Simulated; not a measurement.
Values are calculated unless marked as measured or tabulated.
Species: the neodymium ion Nd38+. Configuration: [Ar] 3d3 4p1 (not the ground configuration).

Code: a radial shooting solver on a logarithmic mesh with Libxc functionals. Model: Dirac Kohn-Sham, BLYP, spin-unpolarised, spherical densities, point nucleus; open shells fill j = l - 1/2 first.

Energy parts (eV):
part                      energy
total                 -231333.12
kinetic                251818.99
electron-nucleus      -518741.06
Hartree                 39757.26
exchange-correlation    -4168.32

Orbitals (lengths in bohr, moments of r in powers of bohr; <r^-3> diverges for s and p1/2):
orbital  occ.  eigenvalue (eV)  <r^-3>  <1/r>
1s1/2       2        -45394.64       -  66.07
2s1/2       2        -8992.616       -  15.74
2p1/2       2        -8630.705       -  15.69
2p3/2       4        -8104.373    8051  14.12
3s1/2       2        -3236.138       -  6.096
3p1/2       2        -3094.093       -  6.024
3p3/2       4        -2971.172    1943  5.619
3d3/2       3        -2749.275   332.6  5.498
3d5/2       0        -2720.843   300.8  5.395
4p1/2       1        -1565.870       -  3.040
4p3/2       0        -1522.436   696.1  2.894

The highest occupied level is 4p1/2 at -1565.9 eV. The configuration is held as typed, so some empty levels lie below it. Summed over all electrons, <r^2> = 1.065 bohr^2, which gives a Langevin (diamagnetic) susceptibility term of -0.844 x 10^-6 cm^3/mol.

The calculation behind this took 0.11 s (wall time) on one thread (processor not recorded).
